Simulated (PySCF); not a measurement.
Cartesian coordinates in Å; atom numbers follow the order of the lines, from 1:
```xyz
16

N    -0.030    2.542    1.474
C    -0.381    1.795    0.682
C    -0.819    0.838   -0.302
C    -1.312   -0.445    0.389
Si    0.180   -1.399    1.135
Si    1.706   -0.503   -0.363
C     0.345    0.549   -1.263
F    -0.159   -0.187   -2.329
H    -1.644    1.296   -0.867
H    -1.809   -1.059   -0.364
H    -2.063   -0.187    1.136
H    -0.107   -2.837    1.089
H     0.351   -1.012    2.538
H     2.695    0.456    0.138
H     2.330   -1.322   -1.402
H     0.709    1.484   -1.703
```

Geometry: GFN2-xTB; GIAO shifts from PySCF 2.14.0 with density-fitted response routines, gas phase, non-relativistic, averaged over equivalent atoms.

At BLYP/pcSseg-1 (190 basis functions, 26 s wall time on 1 thread of an AMD EPYC 9R45 96-Core, shared host):
```
atoms  δ (ppm)
   N1    307.0
   C2    119.2
   C7    101.3
   C3     38.0
   C4     17.8
  Si6    -71.5
  Si5    -77.8
   F8   -238.6
  H16     5.80
  H14     4.23
  H13     4.10
  H12     3.99
  H15     3.90
   H9     3.63
  H11     1.73
  H10     1.55
```

δ = σ(ref) − σ, references computed at the same level: 15N (σ = 265.08 ppm) vs NH3; 13C (σ = 178.05 ppm), 29Si (σ = 318.97 ppm), 1H (σ = 31.80 ppm) vs TMS; CFCl3 for 19F (σ = 138.47 ppm).

Predict the values at PBE0/pcSseg-1 on the same geometry.

Answers


| atoms | δ at PBE0/pcSseg-1 | change |
| --- | --- | --- |
| N1 | 308.7 | +1.7 |
| C2 | 123.9 | +4.7 |
| C7 | 95.2 | -6.1 |
| C3 | 34.9 | -3.1 |
| C4 | 15.3 | -2.5 |
| Si6 | -67.9 | +3.6 |
| Si5 | -74.8 | +3.0 |
| F8 | -230.5 | +8.1 |
| H16 | 5.63 | -0.17 |
| H14 | 4.25 | +0.02 |
| H13 | 4.16 | +0.06 |
| H12 | 4.04 | +0.05 |
| H15 | 4.01 | +0.11 |
| H9 | 3.58 | -0.05 |
| H11 | 1.72 | -0.01 |
| H10 | 1.52 | -0.03 |

Chemical shifts δ = σref − σ; 15N (σ = 267.73 ppm) against NH3; 13C (σ = 186.93 ppm), 29Si (σ = 349.16 ppm), 1H (σ = 31.72 ppm) against TMS; CFCl3 for 19F (σ = 170.95 ppm), all at this level.

The largest change is at F8 (fluorine on an sp3 carbon). Cost: 190 basis functions, 45 s wall time on 1 thread of an Intel Xeon Platinum 8488C, shared host. The order of the carbon signals is the same at both levels.

Unscaled 19F shifts against computed CFCl3 carry errors that often reach 10 to 50 ppm. Experimental scales use liquid or dissolved standards, which lie at an offset from isolated NH3 (liquid NH3: subtract about 20 ppm). Unscaled 15N shifts of sp2 nitrogen come out 20 to 40 ppm too high even then.
